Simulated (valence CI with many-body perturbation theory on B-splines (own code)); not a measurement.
**Valence orbitals of Rf82+**

Level of theory: valence CI with perturbative core correlation (CI+MBPT): four valence electrons over a frozen Dirac-Fock core [Ar], radial functions for each j: 7 s, 7 p, 8 d, 6 f, 4 g, 1 h, with the one-electron correlation potential Σ1 (screened to all orders), the two-electron term Σ2, the three-electron term Σ3, Breit, model QED; selected single and double excitations, second order for the rest, scaled by the run's own slope (own B-spline code, finite nucleus).

The last digits are not significant, and no measured levels were compared; by estimate large intervals hold to a few tenths of a per cent, small ones and those within an open d or f shell to about a per cent. Excitations out of the core, of the other parity, are not computed and may begin above about 384 eV (a cautious bound); beyond it only levels of the ground parity were kept, without lifetimes. Only levels of the ground parity were solved; by the run's estimate the other parity begins above the list, which can be wrong where configurations are misplaced.

These are the spectroscopic orbitals of the CI (the correlating ones are not listed), shaped by the core and the other valence electrons. h is the expectation value of the core's Dirac-Fock operator, without the valence repulsion; Σ1 is computed up to l = 3 at one energy for each symmetry, that of its lowest orbital but kept below the first core excitation, so for empty shells it is not the orbital's own correlation shift; Breit and QED include the response of the core.

```tsv
Orbital	h (hartree)	Σ1 (cm⁻¹)	Breit (cm⁻¹)	QED (cm⁻¹)	⟨r⟩ (bohr)
4s1/2	-289.41	-10324	67688	52953	0.2268
5s1/2	-177.07	-3870	31813	25788	0.3712
6s1/2	-119.35	-1926	17141	14328	0.5522
4p1/2	-283.84	-12439	107398	10566	0.2201
5p1/2	-174.32	-4558	51627	5202	0.3660
6p1/2	-117.8	-2271	27627	2907	0.5486
4p3/2	-256.23	-10008	47736	11431	0.2460
5p3/2	-160.8	-3967	23923	5809	0.3983
6p3/2	-110.2	-2030	15849	3313	0.5875
3d3/2	-456.43	-24478	116019	-5204	0.1077
4d3/2	-249.29	-12609	45212	-1115	0.2283
5d3/2	-157.42	-4976	22378	-417	0.3840
3d5/2	-442.48	-17968	62803	1380	0.1130
4d5/2	-243.73	-10967	24770	1271	0.2347
5d5/2	-154.62	-4205	12253	756	0.3918
4f5/2	-237.9	-30340	9293	-1768	0.2050
5f5/2	-151.91	-11555	4113	-833	0.3643
4f7/2	-235.71	-20180	2511	-466	0.2082
5f7/2	-150.75	-7809	1372	-172	0.3679
5g7/2	-149.2		910	-304	0.3254
5g9/2	-148.6		82.4	38.7	0.3275
```

Among the shells of the start configuration 3d4, Σ1 is largest in size for 3d3/2, where it is 0.024 % of h.

Lowest root of each symmetry, sizes in configuration state functions:

```tsv
J	Parity	Roots	Reference	Variational	Second order	Change by selected CI (cm⁻¹)	Change by second order (cm⁻¹)
0	even	3	39	4021	6980	-16597	-1
1	even	3	94	10494	1542	-13937	-1
2	even	6	136	16024	1616	-16123	-1
3	even	4	137	16655	2980	-16128	-2
4	even	5	123	16813	2183	-14728	-1
5	even	2	88	13214	2625	-12645	-4
6	even	2	56	10503	1453	-12554	-2
```

Timing: the calculation behind this took 20 s of wall time on one thread of Intel Xeon at 2.3 GHz. The host was shared with other jobs.
